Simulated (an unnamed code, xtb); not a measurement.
Ligand exchange: C2H3Cl2F + C2H7FSi2 → C2H3ClF2 + C2H7ClSi2

Species: C2H3Cl2F (1,1-dichloro-1-fluoroethane) `CC(F)(Cl)Cl`, singlet; C2H7FSi2 `C=C[SiH2][SiH2]F`, singlet; C2H3ClF2 `CC(F)(F)Cl`, singlet; C2H7ClSi2 `C=C[SiH2][SiH2]Cl`, singlet. The partners trade Cl for F: C–Cl and Si–F bonds give way to C–F and Si–Cl.

Shapes, held fixed at every level: PBE0-D4/def2-TZVP. Flexible molecules stand in one conformer, not always the lowest. Programs: unnamed code, xtb 6.7.1. The zero-point and thermal change to 298 K, harmonic and unscaled (PBE0-D4/def2-TZVP), is +1.4 kJ/mol.

```tsv
level	kind	ΔH(298 K) (kJ/mol)	less CCSD(T)/CBS estimate	core time (sum over the molecules)
GFN2-xTB	semi-empirical	+35.9	+27.7	–
PBE-D4/def2-TZVPP	GGA	-1.7	-9.9	44 s
r2SCAN-D4/def2-TZVPP	meta-GGA	-3.0	-11.2	85 s
B3LYP-D4/def2-TZVPP	global hybrid	+2.8	-5.4	92 s
PBE0-D4/def2-TZVPP	global hybrid	-5.8	-14.0	60 s
wB97M-V/def2-TZVPP	range-separated hybrid	-1.1	-9.3	3.4 min
wB97X-V/def2-TZVPP	range-separated hybrid	-1.9	-10.1	2.4 min
CCSD/def2-TZVPP	coupled cluster or CI	+2.3	-5.9	–
CCSD(T)/CBS estimate	coupled cluster or CI	+8.2	0.0	50 min
```

The highest level, CCSD(T)/CBS estimate, gives ΔH(298 K) = +8.2 kJ/mol; the levels span -5.8 to +35.9. They disagree on the sign: 4 of 9 are positive. The column of differences is taken from that level and isn't an error. No measured value is set beside it here. The CBS estimate extrapolates MP2 from def2-TZVPP and def2-QZVPP and adds CCSD(T) − MP2 in the triple-zeta set, cores frozen. CCSD(T)/CBS estimate lies outside the range of all other levels here, so it shouldn't be taken on trust. Core time is wall time times threads, on shared x86 and Arm servers, and rough.

Time and hardware: 53 of the runs behind this, on 1 to 4 threads of various Arm Neoverse and Intel Xeon processors. Of these: PBE0-D4/def2-TZVP vibrational analysis in the unnamed code (4 runs, 8 to 12 atoms), 52 s to 3.5 min each on 4 threads. Each time covers all that its run computed. The hosts were shared, and the unnamed code was a development build.
